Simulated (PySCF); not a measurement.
**What settings do to a single point of [BiF6]−**

The sound run of [BiF6]− (singlet) uses PySCF 2.14.0, RKS TPSS, Bi def2-SVP with ECP60, F def2-SVP; non-relativistic Hamiltonian with scalar-relativistic core potentials where named; density fitting; no spin-orbit coupling, grid (50, 194), threshold 1e-8 Eh and 55 cycles, at the relaxed geometry:

```xyz
7

Bi    0.0062    0.0000    0.0000
F     1.4588   -0.8411    1.1873
F     0.0113    1.6744    1.1939
F    -1.4514   -0.8235    1.1932
F     1.4660    0.8284   -1.1873
F    -1.4442    0.8360   -1.1932
F    -0.0031   -1.6744   -1.1939
```

There Bi1 has a Mulliken charge of 1.48 e and the dipole about the centre of mass is 0.00 D. Each run below changes one thing and starts from free metal ions and neutral atoms unless it says otherwise; with 55 cycles, smearing, a level shift and second-order steps follow where DIIS fails, and their cycles count. Energy shifts count from the sound run.

| change | outcome | cycles | energy shift (eV) | largest force component (eV/Å) | charge on Bi1 (e) | dipole about the centre of mass (D) |
| --- | --- | --- | --- | --- | --- | --- |
| grid (15, 26) | converged | 9 | 0.53 | 3.49 | 1.49 | 0.00 |
| threshold 1e-06 | converged | 8 | 0.0000 | 0.01 | 1.48 | 0.00 |
| charge changed by +1, spin kept, limit 94 cycles | refused | – | – | – | – | – |

How does the run with this change end: all coordinates × 1.12?

outcome converged, cycles 11, energy shift (eV) 2.25, largest force component (eV/Å) 1.95, charge on Bi1 (e) 1.38, dipole about the centre of mass (D) 0.00.

Unsound on purpose, so not properties of the compound: grid (15, 26).

Forces carry noise of the integration grid, about 0.01 to 0.03 eV/Å.

No frequency check is given that shows the relaxed geometry to be a minimum.

Run times: 5 of the runs behind this (PySCF; inputs of 7 atoms) took 2.6 to 44 s of wall time each (median 5.1 s), on 2 threads of Arm Neoverse V2. The hosts were shared with other jobs, which can slow a run.
